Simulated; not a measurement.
Li II, configuration [He]. Method: scalar-relativistic Kohn-Sham, revPBE, spin-polarised, spherical densities, point nucleus; computed with a radial shooting solver on a logarithmic mesh with Libxc functionals.

X-ray form factor f0, the Fourier transform of the density (f0(0) = 2):

sin(theta)/lambda (1/angstrom),f0 (electrons)
0.05,1.983
0.1,1.934
0.15,1.857
0.2,1.757
0.25,1.641
0.3,1.515
0.4,1.257
0.5,1.017
0.6,0.811
0.8,0.507
1,0.318
1.25,0.184
1.5,0.111
2,0.045

The run behind this took 0.04 s of wall time on one thread (processor not recorded).
